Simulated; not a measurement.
Results of a calculation; reference values are marked as such.
Q: Species: Ra+. Configuration: [Rn] 5f1 (not the ground configuration). Code: a radial shooting solver on a logarithmic mesh with Libxc functionals. Model: Dirac Kohn-Sham, PBE, spin-unpolarised, spherical densities, point nucleus; open shells fill j = l - 1/2 first. Some entries of the table are withheld. Estimate them.

orbital,occ.,eigenvalue (Ry),r(max) (bohr)
1s1/2,2,-7645.936,0.008768
2s1/2,2,-1403.919,0.05186
2p1/2,2,-1351.458,(1)
2p3/2,4,-1125.325,(2)
3s1/2,2,(3),0.1461
3p1/2,2,-324.6894,0.1356
3p3/2,4,-273.2114,0.1525
3d3/2,4,-235.1492,0.1177
3d5/2,6,-224.4804,0.1223
4s1/2,2,-85.72947,0.3264
4p1/2,2,-75.20043,0.3229
4p3/2,4,-62.09603,0.3561
4d3/2,4,-45.18847,0.3450
4d5/2,6,-42.75567,0.3548
4f5/2,6,-20.62624,0.3060
4f7/2,8,-20.02140,0.3103
5s1/2,2,-18.09094,0.6897
5p1/2,2,-14.18210,(4)
5p3/2,4,-11.30966,(5)
5d3/2,4,-5.65569,0.8680
5d5/2,6,-5.24866,0.8932
6s1/2,2,-2.93233,1.524
6p1/2,2,-1.90885,1.696
6p3/2,4,-1.50063,1.905
5f5/2,1,-0.16954,1.534
5f7/2,0,-0.16193,1.627

A: 
(1) 2p1/2 r(max) (bohr): 0.03743
(2) 2p3/2 r(max) (bohr): 0.04586
(3) 3s1/2 eigenvalue (Ry): -348.4252
(4) 5p1/2 r(max) (bohr): 0.7143
(5) 5p3/2 r(max) (bohr): 0.7869

The run behind this needed 0.2 s of wall time on one thread (processor not recorded).
